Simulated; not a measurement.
Nb II, 40 electrons, occupied as [Ar] 3d10 4p6 4d4 5d2 (not the ground configuration). Method: scalar-relativistic Kohn-Sham, Wu-Cohen GGA, spin-polarised, spherical densities, finite nucleus; open shells are filled with parallel spins first (spin-orbit coupling, left out, can overturn this in heavy ions); Fermi nuclear charge, rms radius 4.324 fm; computed with a radial shooting solver on a logarithmic mesh with Libxc functionals.

Radial electron density D(r) = 4 pi r^2 rho(r):

```
   r/bohr * D(r) (the largest magnitude, 61.4, reaches the edge; | marks zero)
 0.001421 |*
 0.001925 | *
 0.002589 |   *
 0.003508 |     *
 0.004755 |         *
 0.006393 |              *
 0.008664 |                     *
  0.01174 |                              *
  0.01591 |                                       *
   0.0214 |                                            *
    0.029 |                                             *
   0.0393 |                                         *
  0.05284 |                                      *
  0.07161 |                                            *
  0.09705 |                                                      *
   0.1315 |                                                     *
   0.1768 |                                        *
   0.2397 |                                  *
   0.3248 |                                         *
   0.4367 |                                    *
   0.5918 |                  *
   0.8021 |        *
    1.087 |       *
    1.461 |     *
    1.981 |  *
    2.684 |*
    3.609 *
    4.891 *
    6.629 *
    8.984 *
    12.08 *
```

D(r) has 5 maxima, at r = 0.0255, 0.112, 0.355, 1.06, 4.59 bohr, and minima at 0.0512, 0.228, 0.919, 3.44 bohr, inside which lie 2.04, 11.14, 29.35, 38.19 electrons.

Timing: the run behind this took 0.2 s on one thread of Arm Neoverse V2. The host was shared with other jobs, which can slow a run.
